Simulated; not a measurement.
Values are calculated unless marked as measured or tabulated.
Ionisation ladder of lithium, from Li I to Li III. Each ion is in the ground configuration listed by NIST, and IE = E(next ion) - E(this ion), with E = 0 for the bare nucleus. Level of theory: scalar-relativistic Kohn-Sham, LDA (Slater exchange, Perdew-Wang correlation), spin-unpolarised, spherical densities, finite nucleus; Fermi nuclear charge, rms radius 2.444 fm; without spin polarisation the odd electron is poorly described (a radial shooting solver on a logarithmic mesh with Libxc functionals).

species  configuration  E (hartree)  IE, Delta-SCF (eV)  <r> HOMO (bohr)  IE, NIST (eV)    kind  error (eV)
Li I          [He] 2s1     -7.33540               5.237             3.93          5.392    exp.      -0.155
Li II             [He]     -7.14295              78.138            0.585         75.640  theory      +2.498
Li III             1s1     -4.27143              116.23            0.520         122.45  theory        -6.2

Reference values: NIST Atomic Spectra Database (exp. = measured, semi-emp. = semi-empirical, theory = theoretical value adopted there). The ionisation energy per charge of the ion left behind rises most, in proportion, at Li II ([He]), from 5.237 to 39.069 eV. Spin polarisation and multiplet splitting are left out, so open shells lie too high by an amount that depends on their filling.

Cost: 3 timed runs behind this took 0.03 to 5.3 s of wall time each, on one thread (processor not recorded).
